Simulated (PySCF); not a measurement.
C$_{4}$H$_{7}$ (SMILES [CH2]C(=C)C), doublet (typed; the unrestricted solution is spin-contaminated), geometry from GFN2-xTB.

The PySCF input:
```python
from pyscf import gto, scf, cc

mol = gto.M(
    atom='''
C    -0.19495187    0.15685852    1.40366555
C    -0.00119422    0.08240982    0.04378401
H    -0.29377985    1.10630927    1.89854694
H    -0.25392347   -0.72596582    2.01373916
C     0.07590634    1.21165371   -0.74090455
H     0.22795896    1.14765059   -1.80292646
H    -0.01487156    2.19324052   -0.31204544
C     0.11066686   -1.26726994   -0.61376699
H     0.38726064   -2.03093733    0.10821526
H    -0.84735425   -1.54391310   -1.05326649
H     0.85214687   -1.24829667   -1.40893108
''',
    basis='sto-3g',
    spin=1,
    verbose=5,
)

mf = scf.UHF(mol)
mf.kernel()

mycc = cc.CCSD(mf)
mycc.kernel()
et = mycc.ccsd_t()
print('E(CCSD(T)) = %.10f' % (mycc.e_tot + et))
```

**Question.** Estimate the MP2 correlation energy that CCSD(T)/STO-3G in PySCF returns for this input.

**Answer.** -0.1786 Eh

**Question.** Predict the total energy from CCSD(T)/STO-3G.

**Answer.** -153.890410 Ha

**Question.** Estimate the SCF-reference dipole moment that CCSD(T)/STO-3G returns for this input.

**Answer.** 0.14 D

**Question.** What SCF-reference HOMO energy does CCSD(T)/STO-3G give?

**Answer.** -8.26 eV

**Question.** Predict the coupled-cluster correlation energy (without the perturbative part) from CCSD(T)/STO-3G.

**Answer.** -0.2535 Eh

**Question.** Predict the number of basis functions from CCSD(T)/STO-3G.

**Answer.** 27

These values belong to the state on which the SCF converged, which isn't shown to be the lowest.
